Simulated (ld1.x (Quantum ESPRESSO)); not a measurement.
Pseudopotential generation for indium (In): ultrasoft, PBE, fully relativistic.

| Property | Result |
| --- | --- |
| Element | indium (In) |
| Generator | ld1.x (Quantum ESPRESSO) 7.5 |
| Type | ultrasoft |
| Functional | PBE |
| Relativity | fully relativistic |
| Frozen core | [Kr] |
| Valence charge | 13 |
| Reference configuration | 4d10 5s2 5p1 |
| Partial waves | 5s (bound): rcut 2.00, rcutus 2.40 bohr; 5s channel at 2.15 Ry: rcut 2.00, rcutus 2.40 bohr; 5p (bound): rcut 2.85, rcutus 3.05 bohr; 5p channel at 0.3 Ry: rcut 2.85, rcutus 3.05 bohr; 4d (bound): rcut 1.35, rcutus 1.50 bohr; 4d channel at -0.45 Ry: rcut 1.35, rcutus 1.50 bohr |
| Local potential | all-electron potential smoothed inside 2.30 bohr (lloc = -1) |
| Core correction | none |
| Augmentation charge | PSQ, radius 1.00 bohr |

Open shells are filled in proportion to 2j + 1 (rel_dist='average').

Question: Does this generation succeed?

Answer: No. ld1.x (Quantum ESPRESSO) 7.5 stopped with "chargeps: negative rho": the spherical valence density built from the smooth waves and the augmentation charge turned negative at some radius.

Run time: the calculation behind this lasted 0.15 s of wall time on one thread (processor not recorded).
